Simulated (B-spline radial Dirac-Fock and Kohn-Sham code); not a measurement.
## Ionisation of each subshell: Ac⁺

System: the Ac⁺ ion in the configuration [Rn] 5f2 (an excited configuration); nuclear rms radius 5.6697 fm (A = 227).

Method: Dirac-Fock ΔSCF + Breit + QED. Computed with a B-spline atomic structure program. The model has no electron correlation. Energies are counted from the vacuum level.

All terms are in eV, carry their sign (relaxation lowers the binding energy) and add up to the binding energy; ⟨r⟩ is the mean radius of the orbital in the initial state.

| subshell | −ε (Koopmans) | relaxation | Gaunt | retardation | self-energy | vacuum polarisation | binding energy | ⟨r⟩ (bohr) |
| --- | --- | --- | --- | --- | --- | --- | --- | --- |
| K | 107519.0 | -105.98 | -473.04 | 45.40 | -298.77 | 71.17 | 106757.8 | 0.014 |
| L1 | 20012.1 | -65.46 | -56.41 | 4.31 | -47.75 | 10.90 | 19857.7 | 0.059 |
| L2 | 19247.1 | -71.00 | -95.57 | 9.39 | -3.42 | 1.11 | 19087.6 | 0.048 |
| L3 | 15993.2 | -65.58 | -61.61 | 14.38 | -4.29 | -0.33 | 15875.7 | 0.058 |
| M1 | 5072.1 | -39.13 | -10.94 | 0.81 | -11.21 | 2.53 | 5014.2 | 0.154 |
| M2 | 4726.2 | -40.61 | -18.70 | 1.53 | -1.08 | 0.29 | 4667.6 | 0.146 |
| M3 | 3975.0 | -37.62 | -11.60 | 2.86 | -1.13 | -0.10 | 3927.4 | 0.163 |
| M4 | 3424.6 | -41.16 | -8.33 | 0.80 | 0.72 | -0.11 | 3376.6 | 0.141 |
| M5 | 3270.9 | -40.16 | -5.80 | 0.87 | 0.33 | -0.11 | 3226.1 | 0.146 |
| N1 | 1305.8 | -20.35 | -2.44 | 0.18 | -2.94 | 0.67 | 1280.9 | 0.337 |
| N2 | 1150.6 | -20.44 | -4.27 | 0.34 | -0.23 | 0.07 | 1126.0 | 0.337 |
| N3 | 955.7 | -18.83 | -2.38 | 0.67 | -0.25 | -0.03 | 934.8 | 0.371 |
| N4 | 705.7 | -19.00 | -1.30 | 0.11 | 0.20 | -0.03 | 685.7 | 0.370 |
| N5 | 669.3 | -18.52 | -0.72 | 0.13 | 0.11 | -0.03 | 650.3 | 0.381 |
| N6 | 340.5 | -19.09 | 0.13 | -0.08 | 0.17 | -0.02 | 321.6 | 0.375 |
| N7 | 331.4 | -18.83 | 0.39 | -0.08 | 0.14 | -0.02 | 313.0 | 0.381 |
| O1 | 295.2 | -10.64 | -0.51 | 0.03 | -0.69 | 0.16 | 283.6 | 0.720 |
| O2 | 234.4 | -10.27 | -0.86 | 0.06 | -0.04 | 0.01 | 223.3 | 0.753 |
| O3 | 190.9 | -9.46 | -0.44 | 0.14 | -0.04 | -0.01 | 181.1 | 0.829 |
| O4 | 98.92 | -8.37 | -0.15 | 0.01 | 0.04 | -0.01 | 90.45 | 0.948 |
| O5 | 92.44 | -8.10 | -0.05 | 0.01 | 0.03 | -0.01 | 84.32 | 0.977 |
| O6,7 | 4.71 | -1.31 | 0.01 | 0.00 | 0.00 | 0.00 | 3.41 | 3.608 |
| P1 | 53.18 | -4.40 | -0.13 | 0.01 | -0.14 | 0.03 | 48.55 | 1.650 |
| P2 | 34.59 | -3.75 | -0.17 | 0.01 | -0.01 | 0.00 | 30.68 | 1.842 |
| P3 | 27.41 | -3.08 | -0.10 | 0.03 | -0.01 | 0.00 | 24.24 | 2.072 |

For the deepest level, K (1s), the Breit terms make up -0.401 % of the binding energy, QED -0.213 % and orbital relaxation -0.099 %.

Spin-orbit splittings: 2p 3211.9 eV, 3p 740.2 eV, 3d 150.5 eV, 4p 191.2 eV, 4d 35.43 eV, 4f 8.58 eV, 5p 42.28 eV, 5d 6.13 eV.
